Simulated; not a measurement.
## Nudged elastic band run: Cl$_{3}$H$_{7}$HfN$_{2}$Si

Input:

```yaml
crystal:
  periodic: [false, false, false]
  atoms:
    - { symbol: Hf, position_ang: [0.084872, 0.033105, 0.091651] }
    - { symbol: Cl, position_ang: [-0.622772, 0.159798, 2.381862] }
    - { symbol: Cl, position_ang: [2.224056, 0.765245, -0.68067] }
    - { symbol: "N", position_ang: [-1.030409, 1.637468, -0.442188] }
    - { symbol: H, position_ang: [-1.712233, 2.130399, 0.14667] }
    - { symbol: H, position_ang: [-1.015432, 2.088693, -1.36647] }
    - { symbol: Cl, position_ang: [-0.822207, -1.658247, -1.342301] }
    - { symbol: "N", position_ang: [1.324116, -1.939975, 1.053433] }
    - { symbol: H, position_ang: [1.139111, -2.697126, 0.375704] }
    - { symbol: Si, position_ang: [3.087966, -1.849582, 1.464346] }
    - { symbol: H, position_ang: [3.464572, -3.026047, 2.324786] }
    - { symbol: H, position_ang: [3.853921, -1.895586, 0.181936] }
    - { symbol: H, position_ang: [3.317968, -0.58368, 2.22742] }
    - { symbol: H, position_ang: [0.771068, -2.173764, 1.89332] }
basis:
  gaussian: { orbitals: def2-SVP }
hamiltonian:
  xc: pbe
neb:
  order_check: false
  images: 5
  f_tol: 0.05
  max_iterations: 60
  final_atoms:
    - { symbol: Hf, position_ang: [-0.23047843, -0.57712447, -0.12674117] }
    - { symbol: Cl, position_ang: [-1.27037155, -0.53116408, 2.07295378] }
    - { symbol: Cl, position_ang: [1.59897325, -0.97665288, -1.67667339] }
    - { symbol: "N", position_ang: [-0.08454261, 1.43097012, -0.2464608] }
    - { symbol: H, position_ang: [-0.57997143, 2.08947177, 0.36464079] }
    - { symbol: H, position_ang: [0.3976823, 1.94124239, -0.99475209] }
    - { symbol: Cl, position_ang: [-2.03495354, -1.45677654, -1.3977815] }
    - { symbol: "N", position_ang: [1.27605032, -1.92685516, 1.17288554] }
    - { symbol: H, position_ang: [1.42053087, -2.82273775, 0.68043648] }
    - { symbol: Si, position_ang: [2.89772111, -1.15477141, 1.52423654] }
    - { symbol: H, position_ang: [3.89324778, -1.69360331, 0.55002851] }
    - { symbol: H, position_ang: [2.73391314, 0.32679664, 1.4118768] }
    - { symbol: H, position_ang: [3.28243277, -1.52575396, 2.92795552] }
    - { symbol: H, position_ang: [0.76436302, -2.13234038, 2.04689398] }
  initial_path:
    images:
      - { positions_ang: [[0.084872, 0.033105, 0.091651], [-0.622772, 0.159798, 2.381862], [2.224056, 0.765245, -0.68067], [-1.030409, 1.637468, -0.442188], [-1.712233, 2.130399, 0.14667], [-1.015432, 2.088693, -1.36647], [-0.822207, -1.658247, -1.342301], [1.324116, -1.939975, 1.053433], [1.139111, -2.697126, 0.375704], [3.087966, -1.849582, 1.464346], [3.464572, -3.026047, 2.324786], [3.853921, -1.895586, 0.181936], [3.317968, -0.58368, 2.22742], [0.771068, -2.173764, 1.89332]] }
      - { positions_ang: [[0.05762966, 0.02311125, 0.0604616], [-0.43785995, 0.0728103, 2.54300931], [2.28244067, 0.53549653, -0.71371194], [-1.03787271, 1.69605296, -0.52776088], [-1.82960903, 2.00364868, -0.23864919], [-0.85964022, 2.30746749, -1.15203084], [-0.92274738, -1.78621931, -1.20963444], [1.32613241, -1.95663139, 0.95255555], [1.06266641, -2.78510748, 0.47984442], [3.06340519, -1.82236782, 1.44428712], [3.55645362, -3.02798208, 1.98987892], [3.8065563, -1.51497844, 0.32761135], [3.19321895, -0.83572768, 2.41765523], [0.80382306, -1.91887201, 1.93598277]] }
      - { positions_ang: [[0.03038732, 0.01311751, 0.02927219], [-0.2529479, -0.01417741, 2.70415663], [2.34082534, 0.30574806, -0.74675387], [-1.04533641, 1.75463792, -0.61333377], [-1.94698505, 1.87689836, -0.62396838], [-0.70384844, 2.52624198, -0.93759167], [-1.02328776, -1.91419162, -1.07696787], [1.32814882, -1.97328778, 0.85167811], [0.98622183, -2.87308897, 0.58398484], [3.03884438, -1.79515364, 1.42422824], [3.64833525, -3.02991716, 1.65497184], [3.75919159, -1.13437087, 0.4732867], [3.0684699, -1.08777536, 2.60789046], [0.83657813, -1.66398003, 1.97864555]] }
      - { positions_ang: [[0.00314499, 0.00312376, -0.00191721], [-0.06803585, -0.10116511, 2.86530394], [2.39921001, 0.07599959, -0.77979581], [-1.05280012, 1.81322288, -0.69890665], [-2.06436108, 1.75014803, -1.00928758], [-0.54805666, 2.74501647, -0.72315251], [-1.12382814, -2.04216393, -0.94430131], [1.33016524, -1.98994418, 0.75080066], [0.90977724, -2.96107045, 0.68812526], [3.01428357, -1.76793946, 1.40416937], [3.74021687, -3.03185224, 1.32006476], [3.71182689, -0.75376331, 0.61896206], [2.94372084, -1.33982304, 2.79812569], [0.86933319, -1.40908804, 2.02130832]] }
      - { positions_ang: [[-0.07472949, -0.19029232, -0.0435252], [-0.46881441, -0.2444981, 2.60118722], [2.13246443, -0.27488456, -1.078755], [-0.73004761, 1.6858053, -0.54809137], [-1.56956453, 1.86325595, -0.55131146], [-0.23281034, 2.47709177, -0.8136857], [-1.42753661, -1.8470348, -1.09546137], [1.31212693, -1.9689145, 0.89149562], [1.08002845, -2.91495955, 0.68556234], [2.97542941, -1.56355011, 1.44419176], [3.79122718, -2.58576926, 1.06338601], [3.38585564, -0.39357666, 0.88326697], [3.05662482, -1.40180001, 2.8414023], [0.83434314, -1.65017215, 2.02983687]] }
      - { positions_ang: [[-0.15260396, -0.38370839, -0.08513318], [-0.86959298, -0.38783109, 2.3370705], [1.86571884, -0.62576872, -1.37771419], [-0.40729511, 1.55838771, -0.39727608], [-1.07476798, 1.97636386, -0.09333533], [0.08243598, 2.20916708, -0.9042189], [-1.73124508, -1.65190567, -1.24662144], [1.29408862, -1.94788483, 1.03219058], [1.25027966, -2.86884865, 0.68299941], [2.93657526, -1.35916076, 1.48421415], [3.84223748, -2.13968629, 0.80670726], [3.05988439, -0.03339001, 1.14757189], [3.16952879, -1.46377699, 2.88467891], [0.79935308, -1.89125627, 2.03836542]] }
      - { positions_ang: [[-0.23047843, -0.57712447, -0.12674117], [-1.27037155, -0.53116408, 2.07295378], [1.59897325, -0.97665288, -1.67667339], [-0.08454261, 1.43097012, -0.2464608], [-0.57997143, 2.08947177, 0.36464079], [0.3976823, 1.94124239, -0.99475209], [-2.03495354, -1.45677654, -1.3977815], [1.27605032, -1.92685516, 1.17288554], [1.42053087, -2.82273775, 0.68043648], [2.89772111, -1.15477141, 1.52423654], [3.89324778, -1.69360331, 0.55002851], [2.73391314, 0.32679664, 1.4118768], [3.28243277, -1.52575396, 2.92795552], [0.76436302, -2.13234038, 2.04689398]] }
```

Command:

```bash
$ dft run input.yaml --threads 4 --pin off --max-ram 5120MiB --backend cpu --events-out ev --progress --plain --runs-dir out
```

Output, in part (warnings, iteration lines, the closing report on the highest movable image, with atoms numbered from 0):

```
NEB end point (image 0): max|allowed force component| = 1.569e-2 eV/Å (the criterion of neb.relax_end_points is 1.000e-2)
NEB end point (image 6): max|allowed force component| = 2.392e-2 eV/Å (the criterion of neb.relax_end_points is 1.000e-2)
NEB iter   1: max|band force component| = 1.244e1 eV/Å  barrier→ = 4.2173 eV  barrier← = 4.1511 eV  Δτ_max = 0.2000 Å  (223 SCF iters)
NEB iter   2: max|band force component| = 3.082e0 eV/Å  barrier→ = 2.1147 eV  barrier← = 2.0486 eV  Δτ_max = 0.2000 Å  (178 SCF iters)
NEB iter   3: max|band force component| = 3.393e0 eV/Å  barrier→ = 1.2017 eV  barrier← = 1.1355 eV  Δτ_max = 0.0993 Å  (178 SCF iters)
NEB iter   4: max|band force component| = 1.083e0 eV/Å  barrier→ = 0.6965 eV  barrier← = 0.6303 eV  Δτ_max = 0.2000 Å  (175 SCF iters)
NEB iter   5: max|band force component| = 1.090e0 eV/Å  barrier→ = 0.3022 eV  barrier← = 0.2360 eV  Δτ_max = 0.1004 Å  (164 SCF iters)
NEB iter   6: max|band force component| = 5.210e-1 eV/Å  barrier→ = 0.2020 eV  barrier← = 0.1358 eV  Δτ_max = 0.1979 Å  (156 SCF iters)
NEB iter   7: max|band force component| = 2.941e-1 eV/Å  barrier→ = 0.1352 eV  barrier← = 0.0690 eV  CI = image 3  Δτ_max = 0.1968 Å  (165 SCF iters)
NEB iter   8: max|band force component| = 4.019e-1 eV/Å  barrier→ = 0.1061 eV  barrier← = 0.0399 eV  CI = image 3  Δτ_max = 0.0999 Å  (163 SCF iters)
NEB iter   9: max|band force component| = 4.005e-1 eV/Å  barrier→ = 0.0949 eV  barrier← = 0.0287 eV  CI = image 3  Δτ_max = 0.0998 Å  (148 SCF iters)
NEB iter  10: max|band force component| = 4.801e-1 eV/Å  barrier→ = 0.0824 eV  barrier← = 0.0162 eV  CI = image 3  Δτ_max = 0.1000 Å  (151 SCF iters)
NEB iter  11: max|band force component| = 3.844e-1 eV/Å  barrier→ = 0.0692 eV  barrier← = 0.0030 eV  CI = image 3  Δτ_max = 0.1005 Å  (150 SCF iters)
NEB iter  12: max|band force component| = 5.149e-1 eV/Å  barrier→ = 0.0724 eV  barrier← = 0.0062 eV  CI = image 2  Δτ_max = 0.0502 Å  (158 SCF iters)
NEB iter  13: max|band force component| = 3.452e-1 eV/Å  barrier→ = 0.0619 eV  barrier← = -0.0043 eV  CI = image 3  Δτ_max = 0.0501 Å  (152 SCF iters)
NEB iter  14: max|band force component| = 1.207e-1 eV/Å  barrier→ = 0.0551 eV  barrier← = -0.0111 eV  CI = image 3  Δτ_max = 0.0922 Å  (153 SCF iters)
NEB iter  15: max|band force component| = 4.239e-1 eV/Å  barrier→ = 0.0529 eV  barrier← = -0.0133 eV  CI = image 5  Δτ_max = 0.0461 Å  (151 SCF iters)
NEB iter  16: max|band force component| = 2.220e-1 eV/Å  barrier→ = 0.0543 eV  barrier← = -0.0119 eV  CI = image 5  Δτ_max = 0.0927 Å  (153 SCF iters)
NEB iter  17: max|band force component| = 2.380e-1 eV/Å  barrier→ = 0.0551 eV  barrier← = -0.0111 eV  CI = image 5  Δτ_max = 0.0461 Å  (151 SCF iters)
NEB iter  18: max|band force component| = 1.589e-1 eV/Å  barrier→ = 0.0552 eV  barrier← = -0.0109 eV  CI = image 5  Δτ_max = 0.0459 Å  (153 SCF iters)
NEB iter  19: max|band force component| = 1.665e-1 eV/Å  barrier→ = 0.0558 eV  barrier← = -0.0104 eV  CI = image 5  Δτ_max = 0.0230 Å  (152 SCF iters)
NEB iter  20: max|band force component| = 7.586e-2 eV/Å  barrier→ = 0.0561 eV  barrier← = -0.0101 eV  CI = image 5  Δτ_max = 0.0459 Å  (157 SCF iters)
NEB iter  21: max|band force component| = 5.091e-2 eV/Å  barrier→ = 0.0563 eV  barrier← = -0.0098 eV  CI = image 5  Δτ_max = 0.0458 Å  (156 SCF iters)
NEB iter  22: max|band force component| = 5.881e-2 eV/Å  barrier→ = 0.0563 eV  barrier← = -0.0099 eV  CI = image 5  Δτ_max = 0.0230 Å  (157 SCF iters)
NEB iter  23: max|band force component| = 5.295e-2 eV/Å  barrier→ = 0.0566 eV  barrier← = -0.0096 eV  CI = image 5  Δτ_max = 0.0230 Å  (158 SCF iters)
NEB iter  24: max|band force component| = 5.083e-2 eV/Å  barrier→ = 0.0567 eV  barrier← = -0.0094 eV  CI = image 5  Δτ_max = 0.0230 Å  (159 SCF iters)
NEB iter  25: max|band force component| = 4.689e-2 eV/Å  barrier→ = 0.0570 eV  barrier← = -0.0092 eV  CI = image 5  Δτ_max = 0.0000 Å  (317 SCF iters)
Total energy: -49815.85291481 eV, -1830.6988282214 hartree
Atom 0 at    -0.155756    -0.483565    -0.060867 Å, force     0.005509     0.006209     0.007109 eV/Å
Atom 1 at    -0.794784    -0.176176     2.258862 Å, force     0.004410     0.004280    -0.003057 eV/Å
Atom 2 at     1.657944    -0.782049    -1.645707 Å, force    -0.001927     0.001161     0.003749 eV/Å
Atom 3 at    -0.252648     1.503714    -0.424479 Å, force    -0.007444    -0.011130    -0.007791 eV/Å
Atom 4 at    -0.691368     2.193951     0.194677 Å, force    -0.002315     0.008937     0.002827 eV/Å
Atom 5 at     0.171156     1.979989    -1.228319 Å, force     0.001345     0.002330    -0.000592 eV/Å
Atom 6 at    -1.986439    -1.636163    -1.036563 Å, force     0.000114    -0.001303     0.002652 eV/Å
Atom 7 at     1.289935    -2.047696     1.091980 Å, force     0.015405    -0.010190    -0.004131 eV/Å
Atom 8 at     1.486913    -2.852455     0.477417 Å, force    -0.003241     0.004291    -0.002647 eV/Å
Atom 9 at     2.847638    -1.233345     1.591374 Å, force    -0.019068    -0.006847     0.006877 eV/Å
Atom 10 at     3.934806    -1.731886     0.694822 Å, force     0.006492    -0.002716    -0.002343 eV/Å
Atom 11 at     2.660984     0.246703     1.462278 Å, force     0.000137     0.003393    -0.001295 eV/Å
Atom 12 at     3.125667    -1.595637     3.020913 Å, force    -0.003159    -0.000051     0.000935 eV/Å
Atom 13 at     0.770549    -2.394684     1.913111 Å, force     0.003741     0.001637    -0.002292 eV/Å
Dipole moment:     0.687740    -0.202683     0.427050 e Å
```

The forces met the threshold. The highest image is an end point: on this band no image between the ends rises above it.

Final band:

```json
{"image": "0", "path coordinate (Å)": "0.00", "energy (kcal/mol)": "0.0"}
{"image": "1", "path coordinate (Å)": "1.58", "energy (kcal/mol)": "0.6"}
{"image": "2", "path coordinate (Å)": "3.16", "energy (kcal/mol)": "0.5"}
{"image": "3", "path coordinate (Å)": "4.73", "energy (kcal/mol)": "0.5"}
{"image": "4", "path coordinate (Å)": "6.31", "energy (kcal/mol)": "0.7"}
{"image": "5", "path coordinate (Å)": "7.89", "energy (kcal/mol)": "1.3"}
{"image": "6", "path coordinate (Å)": "8.93", "energy (kcal/mol)": "1.5"}
```

The run took 6.1 min on 4 threads of Arm Neoverse V2, on a shared host, peak memory 0.28 GiB.
